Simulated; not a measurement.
Nudged elastic band run: CH₇BNO

The input (input.yaml):

```yaml
crystal:
  periodic: [false, false, false]
  atoms:
    - { symbol: B, position_ang: [-0.049531, 0.14998, 0.430476] }
    - { symbol: H, position_ang: [-1.337709, -2.446591, -0.754186] }
    - { symbol: C, position_ang: [1.374802, 0.23558, -0.256112] }
    - { symbol: H, position_ang: [1.993419, -0.628911, 0.01843] }
    - { symbol: H, position_ang: [1.326013, 0.264996, -1.349325] }
    - { symbol: H, position_ang: [1.922039, 1.129034, 0.071361] }
    - { symbol: "N", position_ang: [-1.234428, 0.052974, -0.32557] }
    - { symbol: H, position_ang: [-2.143901, 0.005736, 0.110191] }
    - { symbol: H, position_ang: [-1.254338, 0.057685, -1.332131] }
    - { symbol: O, position_ang: [-0.199557, 0.16038, 1.799764] }
    - { symbol: H, position_ang: [0.648991, 0.217937, 2.253402] }
magnetization:
  spin_polarized: true
  initial_magnetization: 1
basis:
  gaussian: { orbitals: "6-31G*" }
hamiltonian:
  xc: cam_b3lyp
neb:
  order_check: false
  images: 7
  f_tol: 0.05
  max_iterations: 60
  final_atoms:
    - { symbol: B, position_ang: [0.40084258, 0.07182999, -0.06334044] }
    - { symbol: H, position_ang: [-0.62658332, -0.23238948, 2.02089471] }
    - { symbol: C, position_ang: [1.70549605, 0.365906, -0.87446258] }
    - { symbol: H, position_ang: [2.44341664, -0.43225893, -0.73877859] }
    - { symbol: H, position_ang: [1.52116074, 0.47541497, -1.95280051] }
    - { symbol: H, position_ang: [2.18178435, 1.28714986, -0.5213999] }
    - { symbol: "N", position_ang: [-0.89762958, -0.05107962, -0.50958355] }
    - { symbol: H, position_ang: [-1.65287069, -0.2349764, 0.14291912] }
    - { symbol: H, position_ang: [-1.17755451, 0.06134657, -1.47862147] }
    - { symbol: O, position_ang: [-1.50335082, -0.58029951, 2.27791887] }
    - { symbol: H, position_ang: [-1.34891145, -1.53184344, 2.36355433] }
  initial_path:
    images:
      - { positions_ang: [[-0.049531, 0.14998, 0.430476], [-1.337709, -2.446591, -0.754186], [1.374802, 0.23558, -0.256112], [1.993419, -0.628911, 0.01843], [1.326013, 0.264996, -1.349325], [1.922039, 1.129034, 0.071361], [-1.234428, 0.052974, -0.32557], [-2.143901, 0.005736, 0.110191], [-1.254338, 0.057685, -1.332131], [-0.199557, 0.16038, 1.799764], [0.648991, 0.217937, 2.253402]] }
      - { positions_ang: [[-0.03805468, 0.10886032, 0.32055679], [-1.02442254, -1.8174468, -0.20912991], [1.38533621, 0.19915724, -0.37655634], [1.9612052, -0.70224067, -0.19213581], [1.31514507, 0.3291767, -1.44987624], [1.96420755, 1.03242746, 0.01738274], [-1.24899037, -0.01191012, -0.45621734], [-2.07687569, -0.2666808, -0.09997437], [-1.33853849, 0.17812751, -1.38399564], [-0.18921618, 0.15699581, 2.03274983], [0.33600392, -0.00766665, 2.46349629]] }
      - { positions_ang: [[-0.02657836, 0.06774064, 0.21063758], [-0.71113607, -1.18830261, 0.33592617], [1.39587041, 0.16273449, -0.49700067], [1.9289914, -0.77557034, -0.40270162], [1.30427714, 0.39335741, -1.55042748], [2.00637611, 0.93582092, -0.03659553], [-1.26355274, -0.07679424, -0.58686467], [-2.00985038, -0.5390976, -0.31013975], [-1.42273899, 0.29857002, -1.43586027], [-0.17887536, 0.15361161, 2.26573566], [0.02301685, -0.2332703, 2.67359059]] }
      - { positions_ang: [[-0.01510204, 0.02662096, 0.10071837], [-0.39784961, -0.55915841, 0.88098226], [1.40640462, 0.12631173, -0.61744501], [1.8967776, -0.84890001, -0.61326743], [1.2934092, 0.45753811, -1.65097872], [2.04854466, 0.83921439, -0.09057379], [-1.27811511, -0.14167836, -0.71751201], [-1.94282506, -0.8115144, -0.52030512], [-1.50693948, 0.41901253, -1.48772491], [-0.16853454, 0.15022742, 2.49872149], [-0.28997023, -0.45887395, 2.88368488]] }
      - { positions_ang: [[-0.00362572, -0.01449872, -0.00920084], [-0.08456315, 0.06998579, 1.42603834], [1.41693882, 0.08988897, -0.73788935], [1.86456379, -0.92222968, -0.82383324], [1.28254127, 0.52171882, -1.75152996], [2.09071322, 0.74260785, -0.14455205], [-1.29267747, -0.20656248, -0.84815935], [-1.87579975, -1.0839312, -0.7304705], [-1.59113998, 0.53945504, -1.53958954], [-0.15819372, 0.14684322, 2.73170732], [-0.60295731, -0.6844776, 3.09377917]] }
      - { positions_ang: [[0.09749135, 0.00708346, -0.02273574], [-0.22006819, -0.00560803, 1.57475244], [1.48907813, 0.15889323, -0.77203266], [2.00927701, -0.79973699, -0.80256958], [1.34219614, 0.51014285, -1.8018476], [2.113481, 0.87874335, -0.23876401], [-1.1939155, -0.16769177, -0.7635154], [-1.82006748, -0.8716925, -0.51212309], [-1.48774361, 0.41992792, -1.52434752], [-0.494483, -0.03494246, 2.61826021], [-0.78944584, -0.89631906, 2.91122296]] }
      - { positions_ang: [[0.19860843, 0.02866563, -0.03627064], [-0.35557324, -0.08120185, 1.72346653], [1.56121744, 0.22789749, -0.80617597], [2.15399022, -0.67724431, -0.78130592], [1.40185101, 0.49856689, -1.85216524], [2.13624879, 1.01487885, -0.33297597], [-1.09515353, -0.12882105, -0.67887145], [-1.76433522, -0.6594538, -0.29377569], [-1.38434724, 0.3004008, -1.50910551], [-0.83077227, -0.21672814, 2.5048131], [-0.97593438, -1.10816052, 2.72866675]] }
      - { positions_ang: [[0.29972551, 0.05024781, -0.04980554], [-0.49107828, -0.15679566, 1.87218062], [1.63335674, 0.29690175, -0.84031928], [2.29870343, -0.55475162, -0.76004226], [1.46150587, 0.48699093, -1.90248287], [2.15901657, 1.15101436, -0.42718793], [-0.99639156, -0.08995034, -0.5942275], [-1.70860295, -0.4472151, -0.07542828], [-1.28095088, 0.18087368, -1.49386349], [-1.16706154, -0.39851383, 2.39136599], [-1.16242291, -1.32000198, 2.54611054]] }
      - { positions_ang: [[0.40084258, 0.07182999, -0.06334044], [-0.62658332, -0.23238948, 2.02089471], [1.70549605, 0.365906, -0.87446258], [2.44341664, -0.43225893, -0.73877859], [1.52116074, 0.47541497, -1.95280051], [2.18178435, 1.28714986, -0.5213999], [-0.89762958, -0.05107962, -0.50958355], [-1.65287069, -0.2349764, 0.14291912], [-1.17755451, 0.06134657, -1.47862147], [-1.50335082, -0.58029951, 2.27791887], [-1.34891145, -1.53184344, 2.36355433]] }
```

Launched with:

```bash
$ dft run input.yaml --threads 4 --pin off --max-ram 5120MiB --backend cpu --events-out ev --progress --plain --runs-dir out
```

Output, in part (warnings, iteration lines, the closing report on the highest movable image, with atoms numbered from 0):

```
NEB end point (image 0): max|allowed force component| = 2.232e-2 eV/Å (the criterion of neb.relax_end_points is 1.000e-2)
NEB end point (image 8): max|allowed force component| = 2.109e-2 eV/Å (the criterion of neb.relax_end_points is 1.000e-2)
NEB iter   1: max|band force component| = 6.096e1 eV/Å  barrier→ = 14.3218 eV  barrier← = 13.3108 eV  Δτ_max = 0.2000 Å  (313 SCF iters)
NEB iter   2: max|band force component| = 8.962e0 eV/Å  barrier→ = 2.9683 eV  barrier← = 1.9573 eV  Δτ_max = 0.2000 Å  (272 SCF iters)
NEB iter   3: max|band force component| = 5.861e0 eV/Å  barrier→ = 1.8872 eV  barrier← = 0.8762 eV  Δτ_max = 0.2000 Å  (256 SCF iters)
NEB iter   4: max|band force component| = 1.696e0 eV/Å  barrier→ = 1.7862 eV  barrier← = 0.7751 eV  Δτ_max = 0.2000 Å  (258 SCF iters)
NEB iter   5: max|band force component| = 3.629e0 eV/Å  barrier→ = 2.2203 eV  barrier← = 1.2093 eV  Δτ_max = 0.1028 Å  (249 SCF iters)
NEB iter   6: max|band force component| = 2.891e0 eV/Å  barrier→ = 1.6600 eV  barrier← = 0.6490 eV  Δτ_max = 0.0503 Å  (246 SCF iters)
NEB iter   7: max|band force component| = 2.081e0 eV/Å  barrier→ = 1.6124 eV  barrier← = 0.6014 eV  Δτ_max = 0.1034 Å  (250 SCF iters)
NEB iter   8: max|band force component| = 1.020e0 eV/Å  barrier→ = 1.5419 eV  barrier← = 0.5309 eV  Δτ_max = 0.2000 Å  (243 SCF iters)
NEB iter   9: max|band force component| = 7.334e-1 eV/Å  barrier→ = 1.4547 eV  barrier← = 0.4437 eV  Δτ_max = 0.2000 Å  (239 SCF iters)
NEB iter  10: max|band force component| = 1.381e0 eV/Å  barrier→ = 1.3993 eV  barrier← = 0.3883 eV  Δτ_max = 0.1020 Å  (230 SCF iters)
NEB iter  11: max|band force component| = 7.058e-1 eV/Å  barrier→ = 1.3387 eV  barrier← = 0.3277 eV  Δτ_max = 0.1988 Å  (226 SCF iters)
NEB iter  12: max|band force component| = 2.235e0 eV/Å  barrier→ = 1.3527 eV  barrier← = 0.3417 eV  Δτ_max = 0.1023 Å  (227 SCF iters)
NEB iter  13: max|band force component| = 8.852e-1 eV/Å  barrier→ = 1.2563 eV  barrier← = 0.2453 eV  Δτ_max = 0.1961 Å  (222 SCF iters)
NEB iter  14: max|band force component| = 4.032e0 eV/Å  barrier→ = 1.4778 eV  barrier← = 0.4667 eV  Δτ_max = 0.1021 Å  (224 SCF iters)
NEB iter  15: max|band force component| = 6.613e-1 eV/Å  barrier→ = 1.4078 eV  barrier← = 0.3968 eV  CI = image 3  Δτ_max = 0.2000 Å  (220 SCF iters)
NEB iter  16: max|band force component| = 6.211e-1 eV/Å  barrier→ = 1.6621 eV  barrier← = 0.6511 eV  CI = image 3  Δτ_max = 0.1002 Å  (230 SCF iters)
NEB iter  17: max|band force component| = 7.196e-1 eV/Å  barrier→ = 1.6420 eV  barrier← = 0.6310 eV  CI = image 3  Δτ_max = 0.0503 Å  (223 SCF iters)
NEB iter  18: max|band force component| = 5.059e-1 eV/Å  barrier→ = 1.6134 eV  barrier← = 0.6023 eV  CI = image 3  Δτ_max = 0.1026 Å  (218 SCF iters)
NEB iter  19: max|band force component| = 4.465e-1 eV/Å  barrier→ = 1.5897 eV  barrier← = 0.5787 eV  CI = image 3  Δτ_max = 0.1023 Å  (226 SCF iters)
NEB iter  20: max|band force component| = 3.644e-1 eV/Å  barrier→ = 1.5730 eV  barrier← = 0.5620 eV  CI = image 3  Δτ_max = 0.1019 Å  (226 SCF iters)
NEB iter  21: max|band force component| = 9.885e-1 eV/Å  barrier→ = 1.5606 eV  barrier← = 0.5496 eV  CI = image 3  Δτ_max = 0.0503 Å  (225 SCF iters)
NEB iter  22: max|band force component| = 2.673e-1 eV/Å  barrier→ = 1.5570 eV  barrier← = 0.5460 eV  CI = image 3  Δτ_max = 0.1003 Å  (215 SCF iters)
NEB iter  23: max|band force component| = 1.956e-1 eV/Å  barrier→ = 1.5546 eV  barrier← = 0.5436 eV  CI = image 3  Δτ_max = 0.1004 Å  (233 SCF iters)
NEB iter  24: max|band force component| = 1.516e-1 eV/Å  barrier→ = 1.5487 eV  barrier← = 0.5377 eV  CI = image 3  Δτ_max = 0.1025 Å  (228 SCF iters)
NEB iter  25: max|band force component| = 4.059e-1 eV/Å  barrier→ = 1.5432 eV  barrier← = 0.5322 eV  CI = image 3  Δτ_max = 0.0506 Å  (230 SCF iters)
NEB iter  26: max|band force component| = 1.241e-1 eV/Å  barrier→ = 1.5411 eV  barrier← = 0.5301 eV  CI = image 3  Δτ_max = 0.1015 Å  (219 SCF iters)
NEB iter  27: max|band force component| = 1.156e-1 eV/Å  barrier→ = 1.5362 eV  barrier← = 0.5252 eV  CI = image 3  Δτ_max = 0.1020 Å  (221 SCF iters)
NEB iter  28: max|band force component| = 1.207e-1 eV/Å  barrier→ = 1.5315 eV  barrier← = 0.5205 eV  CI = image 3  Δτ_max = 0.0507 Å  (222 SCF iters)
NEB iter  29: max|band force component| = 1.200e-1 eV/Å  barrier→ = 1.5293 eV  barrier← = 0.5183 eV  CI = image 3  Δτ_max = 0.0507 Å  (212 SCF iters)
NEB iter  30: max|band force component| = 2.404e-1 eV/Å  barrier→ = 1.5272 eV  barrier← = 0.5162 eV  CI = image 3  Δτ_max = 0.0252 Å  (215 SCF iters)
NEB iter  31: max|band force component| = 1.074e-1 eV/Å  barrier→ = 1.5263 eV  barrier← = 0.5153 eV  CI = image 3  Δτ_max = 0.0505 Å  (210 SCF iters)
NEB iter  32: max|band force component| = 5.653e-1 eV/Å  barrier→ = 1.5251 eV  barrier← = 0.5140 eV  CI = image 3  Δτ_max = 0.0252 Å  (209 SCF iters)
NEB iter  33: max|band force component| = 8.988e-2 eV/Å  barrier→ = 1.5249 eV  barrier← = 0.5138 eV  CI = image 3  Δτ_max = 0.0504 Å  (211 SCF iters)
NEB iter  34: max|band force component| = 2.018e0 eV/Å  barrier→ = 1.5246 eV  barrier← = 0.5135 eV  CI = image 3  Δτ_max = 0.0251 Å  (212 SCF iters)
NEB iter  35: max|band force component| = 1.180e-1 eV/Å  barrier→ = 1.5245 eV  barrier← = 0.5135 eV  CI = image 3  Δτ_max = 0.0503 Å  (211 SCF iters)
NEB iter  36: max|band force component| = 6.705e-2 eV/Å  barrier→ = 1.5233 eV  barrier← = 0.5123 eV  CI = image 3  Δτ_max = 0.1005 Å  (205 SCF iters)
NEB iter  37: max|band force component| = 6.683e-2 eV/Å  barrier→ = 1.5194 eV  barrier← = 0.5084 eV  CI = image 3  Δτ_max = 0.1004 Å  (211 SCF iters)
NEB iter  38: max|band force component| = 1.061e-1 eV/Å  barrier→ = 1.5161 eV  barrier← = 0.5050 eV  CI = image 3  Δτ_max = 0.0501 Å  (208 SCF iters)
NEB iter  39: max|band force component| = 1.639e-1 eV/Å  barrier→ = 1.5190 eV  barrier← = 0.5080 eV  CI = image 3  Δτ_max = 0.0250 Å  (210 SCF iters)
NEB iter  40: max|band force component| = 9.649e-2 eV/Å  barrier→ = 1.5171 eV  barrier← = 0.5061 eV  CI = image 3  Δτ_max = 0.0250 Å  (202 SCF iters)
NEB iter  41: max|band force component| = 1.397e-1 eV/Å  barrier→ = 1.5165 eV  barrier← = 0.5054 eV  CI = image 3  Δτ_max = 0.0125 Å  (212 SCF iters)
NEB iter  42: max|band force component| = 4.871e-2 eV/Å  barrier→ = 1.5161 eV  barrier← = 0.5051 eV  CI = image 3  Δτ_max = 0.0000 Å  (410 SCF iters)
Total energy: -5360.34576127 eV, -196.9890733539 hartree
Atom 0 at     0.046982    -0.197461    -0.036100 Å, force     0.009891    -0.012936    -0.040571 eV/Å
Atom 1 at    -0.036156    -0.662324     1.194832 Å, force     0.004022     0.041902    -0.015094 eV/Å
Atom 2 at     1.425173     0.097092    -0.721780 Å, force     0.002390    -0.017988     0.010012 eV/Å
Atom 3 at     2.028581    -0.816520    -0.772998 Å, force     0.002584     0.003635    -0.001407 eV/Å
Atom 4 at     1.324452     0.493563    -1.739206 Å, force    -0.005967    -0.000834     0.001354 eV/Å
Atom 5 at     2.011152     0.814749    -0.136472 Å, force    -0.003319     0.001491     0.001770 eV/Å
Atom 6 at    -1.206512    -0.031507    -0.593336 Å, force    -0.012406     0.016111    -0.014584 eV/Å
Atom 7 at    -2.045085    -0.233597    -0.066662 Å, force     0.018840    -0.011056     0.029746 eV/Å
Atom 8 at    -1.370814     0.295644    -1.536212 Å, force     0.007353     0.003631     0.000194 eV/Å
Atom 9 at    -0.734339    -0.701212     2.356308 Å, force    -0.020126    -0.031011     0.031084 eV/Å
Atom 10 at    -0.397636     0.140375     2.717926 Å, force    -0.003262     0.007056    -0.002505 eV/Å
Dipole moment:    -0.038973     0.387839    -0.444303 e Å
```

It converged. The profile has 2 maxima (images 3, 7) with wells between them (image 5): this band takes more than one step, which may be the mechanism or a detour left from its start path. A vibrational analysis at the climbing image gives one clearly imaginary mode, 800i cm⁻¹: a first-order saddle point.

Final band (atoms are numbered from 1 in the order of the input):

```tsv
image	path coordinate (Å)	energy (kJ/mol)	B1–O10 (Å)	H2–O10 (Å)
0	0.00	0.0	1.38	3.82
1	1.60	2.5	1.38	3.06
2	3.21	68.1	1.48	1.82
3	4.81	146.3	2.57	1.36
4	5.59	104.8	2.87	0.99
5	6.36	98.3	3.00	0.98
6	7.14	100.4	3.05	0.98
7	7.92	101.5	3.05	0.98
8	8.70	97.5	3.09	0.98
```

Run time: 3.5 min on 4 threads of Intel(R) Xeon(R) 6975P-C (Granite Rapids) (shared host), peak memory 0.26 GiB.
